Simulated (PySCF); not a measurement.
## Substituent effects on chemical shifts

Parent skeleton `[F:1][CH2:2][SiH2:3][NH:4][SiH2:5][F:6]`; one hydrogen on atom 5 is replaced by X. Hydrogens on one atom are averaged.

- structure optimised with GFN2-xTB
- GIAO PBE0/pcSseg-1 shieldings
- code: PySCF 2.14.0 with density-fitted response routines
- in vacuum, single conformer, non-relativistic

Chemical shifts δ = σref − σ; 19F (σ = 170.95 ppm) against CFCl3; 13C (σ = 186.93 ppm) and 29Si (σ = 349.16 ppm) and 1H (σ = 31.72 ppm) vs TMS; 15N (σ = 267.73 ppm) vs NH3, all at this level.

Parent (X = H): F1 -306.5, C2 80.0, Si3 -39.7, N4 11.8, Si5 -10.4, F6 -195.7, H(C2) 5.07, H(Si3) 4.97, H(Si5) 5.26 ppm. Effects are Δδ = δ(X) − δ(H), positive for deshielding.

(1) Order these by the shift of N4, most shielded first.
A. X = CH2SiH3
B. X = N=CH2
C. X = CH3
D. X = N(SiH3)2
E. X = NMe2
F. X = C2H5

(2) Order these by the shift of Si5, most shielded first.
A. X = ethynyl
B. X = CH2SiH3
C. X = cPr
D. X = N(SiH3)2
E. X = NMe2
F. X = vinyl

## Answers

(1) F (-0.9 ppm), C (+8.7 ppm), A (+10.5 ppm), D (+15.8 ppm), E (+17.4 ppm), B (+22.5 ppm).

(2) A (-27.0 ppm), E (-22.7 ppm), D (-17.9 ppm), F (-6.5 ppm), B (+10.1 ppm), C (+12.4 ppm).

Unscaled 19F shifts against computed CFCl3 carry errors that often reach 10 to 50 ppm. Experimental scales use liquid or dissolved standards, which lie at an offset from isolated NH3 (liquid NH3: subtract about 20 ppm).

Timing: 10 timed runs behind this (PBE0/pcSseg-1 NMR shielding; inputs of 13 to 21 atoms) needed 40 s to 1.8 min of wall time each (median 72 s), on one thread of Arm Neoverse N1. The hosts were shared, so the times are rough.
